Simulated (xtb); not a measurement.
xtb input (GFN2-xTB):

```bash
xtb mol.xyz --gfn 2 --ohess tight --chrg 0 --uhf 0
```
mol.xyz:
```
2

Rh    -0.02033356     0.01982410    -0.86845370
B      0.02919141     0.02985052     0.88253157
```

Output:

```
           -------------------------------------------------
          |                Calculation Setup                |
           -------------------------------------------------

           -------------------------------------------------
          |                 G F N 2 - x T B                 |
           -------------------------------------------------

        Reference                      10.1021/acs.jctc.8b01176
      * Hamiltonian:
        H0-scaling (s, p, d)           1.850000    2.230000    2.230000
        zeta-weighting                 0.500000
      * Dispersion:
        s8                             2.700000
        a1                             0.520000
        a2                             5.000000
        s9                             5.000000
      * Repulsion:
        kExp                           1.500000    1.000000
        rExp                           1.000000
      * Coulomb:
        alpha                          2.000000
        third order                    shell-resolved
        anisotropic                    true
        a3                             3.000000
        a5                             4.000000
        cn-shift                       1.200000
        cn-exp                         4.000000
        max-rad                        5.000000

          ...................................................
          :                      SETUP                      :
          :.................................................:
          :  # basis functions                  14          :
          :  # atomic orbitals                  13          :
          :  # shells                            5          :
          :  # electrons                        12          :
          :  max. iterations                   250          :
          :  Hamiltonian                  GFN2-xTB          :
          :  restarted?                      false          :
          :  GBSA solvation                  false          :
          :  PC potential                    false          :
          :  electronic temp.          300.0000000     K    :
          :  accuracy                    1.0000000          :
          :  -> integral cutoff          0.2500000E+02      :
          :  -> integral neglect         0.1000000E-07      :
          :  -> SCF convergence          0.1000000E-05 Eh   :
          :  -> wf. convergence          0.1000000E-03 e    :
          :  Broyden damping             0.4000000          :
          :  net charge                          0          :
          :  unpaired electrons                  0          :
          ...................................................

 iter      E             dE          RMSdq      gap      omega  full diag
   1     -3.5780145 -0.357801E+01  0.295E+01    4.21       0.0  T
   2      0.4205989  0.399861E+01  0.528E+01    0.50       1.0  T
   3     -4.5780325 -0.499863E+01  0.258E+01    2.35       1.0  T
   4     -4.4919052  0.861273E-01  0.220E+01    2.59       1.0  T
   5     -5.0932670 -0.601362E+00  0.213E+01    1.35       1.0  T
   6     -5.0578420  0.354250E-01  0.192E+01    1.46       1.0  T
[...]
Topologies differ in total number of bonds
Writing topology from bond orders to xtbtopo.mol

molecular dipole:
                 x           y           z       tot (Debye)
 q only:        0.020       0.004       0.693
   full:       -0.027      -0.005      -0.950       2.416
molecular quadrupole (traceless):
                xx          xy          yy          xz          yz          zz
 q only:       -0.009       0.001      -0.009       0.009       0.049       0.018
  q+dip:       -4.516       0.000      -4.527       0.372       0.011       9.043
Molecule has the following symmetry elements: (Cinf) (sigma)
It seems to be the Cinfv point group
   full:       -2.736      -0.001      -2.742       0.221      -0.020       5.478

           -------------------------------------------------
          |                Geometry Summary                 |
           -------------------------------------------------

      molecular mass/u    :      113.7165260
   center of mass at/Å    :       -0.0166009       0.0205791      -0.7363970
  moments of inertia/u·Å² :        0.1309826E-16   0.3300431E+02   0.3300431E+02
rotational constants/cm⁻¹ :        0.1287013E+19   0.5107706E+00   0.5107706E+00

 * 1 selected distances

     #   Z          #   Z                                           value/Å
     0   0          0   0                                         0.0000000 (max)

 * 0 distinct bonds (by element types)

   Z      Z             #   av. dist./Å        max./Å        min./Å

           -------------------------------------------------
          |               Frequency Printout                |
           -------------------------------------------------
 vibrational frequencies (cm⁻¹)
eigval :        0.00     0.00     0.00     0.00     0.00   995.19
 reduced masses (amu)
   1: 19.57   2: 19.57   3: 94.15   4: 94.15   5: 94.15   6: 19.57
 IR intensities (km·mol⁻¹)
   1:  7.48   2:  7.48   3:  0.00   4:  0.00   5:  0.00   6: 46.53
 Raman intensities (Ä⁴*amu⁻¹)
   1:  0.00   2:  0.00   3:  0.00   4:  0.00   5:  0.00   6:  0.00
 output can be read by thermo (or use thermo option).
 writing <g98.out> molden fake output.
 recommended (thermochemical) frequency scaling factor: 1.0
           -------------------------------------------------
          |             Thermodynamic Functions             |
           -------------------------------------------------

cin symmetry found (for desy threshold:  0.10E+00) used in thermo

          ...................................................
          :                      SETUP                      :
          :.................................................:
          :  # frequencies                           1      :
          :  # imaginary freq.                       0      :
          :  linear?                              true      :
          :  only rotor calc.                    false      :
          :  symmetry                              cin      :
          :  rotational number                       1      :
          :  scaling factor                  1.0000000      :
          :  rotor cutoff                   50.0000000 cm⁻¹ :
          :  imag. cutoff                  -20.0000000 cm⁻¹ :
          :.................................................:

    mode    ω/cm⁻¹     T·S(HO)/kcal·mol⁻¹    T·S(FR)/kcal·mol⁻¹   T·S(vib)
   ------------------------------------------------------------------------
   ------------------------------------------------------------------------

   temp. (K)  partition function   enthalpy   heat capacity  entropy
                                   cal/mol     cal/K/mol   cal/K/mol   J/K/mol
 298.15  VIB   1.01                   23.553      0.383      0.095
         ROT   406.                  592.502      1.987     13.922
         INT   409.                  616.054      2.370     14.017
         TR   0.117E+28             1481.254      4.968     40.083
         TOT                        2097.3081     7.3379    54.1004   226.3559

       T/K    H(0)-H(T)+PV         H(T)/Eh          T*S/Eh         G(T)/Eh
   ------------------------------------------------------------------------
    298.15    0.334227E-02    0.560949E-02    0.257048E-01   -0.200953E-01
   ------------------------------------------------------------------------

         :::::::::::::::::::::::::::::::::::::::::::::::::::::
         ::                  THERMODYNAMIC                  ::
         :::::::::::::::::::::::::::::::::::::::::::::::::::::
         :: total free energy          -5.069985441499 Eh   ::
         ::.................................................::
         :: total energy               -5.049890107593 Eh   ::
         :: zero point energy           0.002267219705 Eh   ::
Note: The following floating-point exceptions are signalling: IEEE_DENORMAL
normal termination of xtb
         :: G(RRHO) w/o ZPVE           -0.022362553612 Eh   ::
         :: G(RRHO) contrib.           -0.020095333907 Eh   ::
         :::::::::::::::::::::::::::::::::::::::::::::::::::::

optimized geometry written to: xtbopt.xyz

           -------------------------------------------------
          | TOTAL ENERGY               -5.049890107593 Eh   |
          | TOTAL ENTHALPY             -5.044280614680 Eh   |
          | TOTAL FREE ENERGY          -5.069985441499 Eh   |
          | GRADIENT NORM               0.000429931178 Eh/α |
          | HOMO-LUMO GAP               1.203566583202 eV   |
           -------------------------------------------------

------------------------------------------------------------------------
------------------------------------------------------------------------
 total:
 SCF:
 ANC optimizer:
 analytical hessian:
```
